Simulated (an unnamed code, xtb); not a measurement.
Species: WF, net charge 0, sextet state. SMILES: [W][F]

Atoms: W1, F2. Bonds: W1-F2.

Optimised bond lengths (Å) and angles (degrees) at several levels: GFN-FF with xtb; PBE/def2-TZVP with the unnamed code; PBE0/def2-TZVP with the unnamed code.

```
coordinate  GFN-FF  PBE/def2-TZVP  PBE0/def2-TZVP
----------  ------  -------------  --------------
W1-F2        1.845          1.901           1.892
```
